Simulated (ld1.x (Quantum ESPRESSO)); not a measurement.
# Building the TM semilocal potential for phosphorus (P) (revPBE, scalar-relativistic).

phosphorus, norm-conserving Troullier–Martins (semilocal form), made with ld1.x (Quantum ESPRESSO) 7.5 (revPBE, scalar-relativistic). Core [He], reference 2s2 2p6 3s1.5 3p3.5. Waves: 2s (bound): rc 0.75 bohr; 2p (bound): rc 0.70 bohr. Local part: the p channel. Core correction: a·sin(br)/r model core inside 0.45 bohr.

Occupied shells without a wave of their own: 3p, 3s. They enter only through the test configuration that unscreens the potential, and ld1.x also counts them in the model core charge.

All-electron outer shells of the reference configuration (revPBE, scalar-relativistic, ld1.x):

```json
{"shell": "1s", "level (eV)": "-2085.39", "outermost node (bohr)": "–", "outermost maximum (bohr)": "0.07"}
{"shell": "2s", "level (eV)": "-174.89", "outermost node (bohr)": "0.14", "outermost maximum (bohr)": "0.42"}
{"shell": "2p", "level (eV)": "-125.23", "outermost node (bohr)": "–", "outermost maximum (bohr)": "0.36"}
{"shell": "3s", "level (eV)": "-14.30", "outermost node (bohr)": "0.65", "outermost maximum (bohr)": "1.58"}
{"shell": "3p", "level (eV)": "-5.77", "outermost node (bohr)": "0.64", "outermost maximum (bohr)": "1.83"}
```

Calculated quality:

| Property | Result |
| --- | --- |
| Cutoffs needed | over 300 Ry and over 300 Ry (the cutoffs (Ry, on a coarse ladder) from which the occupation-weighted sum of valence levels, in a spherical-Bessel basis at the reference potential, stays within 10 and 1 mRy of its value at 400 Ry) |
| Ghost test | no extra level below or beside the all-electron valence levels (s, p tested); the semilocal form is local in each channel, so this says nothing of the separable form that plane-wave codes build from it (spherical-Bessel basis up to 400 Ry, 20 bohr box) |
| Largest excitation error | +585 meV (all-electron minus pseudo) for 2s2 2p6 3s2 3p1, out of 7 test configurations |

The potential misses its own reference levels by up to 0.6 eV. ld1.x takes every shell without a wave as core, so the model core holds the 3p, 3s electrons as well and exchange and correlation see them twice. This cancels in the reference configuration, but the file is broken for other ones, and its errors say nothing about a proper core correction.

Generation and tests took about 0.87 s on one core of a shared server CPU.
